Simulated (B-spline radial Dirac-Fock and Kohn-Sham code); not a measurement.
# Magnetic form factor of the 3d shell of No⁸¹⁺

System: nobelium as No⁸¹⁺, configuration [Ar] 3d3.

Model: relativistic Hartree-Fock (Dirac-Fock) wave functions, averaged over the configuration. Program: a B-spline atomic structure program. ⟨j_K⟩ is the integral of the 3d radial density with the spherical Bessel function j_K(4πsr), s = sin θ/λ.

```
s (Å⁻¹)    ⟨j0⟩    ⟨j2⟩    ⟨j4⟩
      0  1.0000  0.0000  0.0000
   0.08  0.9993  0.0003  0.0000
    0.1  0.9989  0.0004  0.0000
   0.12  0.9984  0.0006  0.0000
   0.15  0.9975  0.0010  0.0000
   0.19  0.9961  0.0016  0.0000
   0.23  0.9942  0.0023  0.0000
   0.28  0.9915  0.0034  0.0000
   0.34  0.9875  0.0050  0.0000
   0.42  0.9809  0.0076  0.0000
   0.51  0.9720  0.0111  0.0001
   0.63  0.9576  0.0168  0.0001
   0.77  0.9374  0.0247  0.0003
   0.94  0.9081  0.0360  0.0006
   1.15  0.8657  0.0521  0.0012
   1.41  0.8050  0.0744  0.0026
```

Radial moments of the shell: ⟨r²⟩ = 0.01480, ⟨r⁴⟩ = 0.0003654, ⟨r⁶⟩ = 1.355e-05 in powers of bohr.

Values without a named source are computed, but for edge energies of neutral atoms, which are taken from tables.
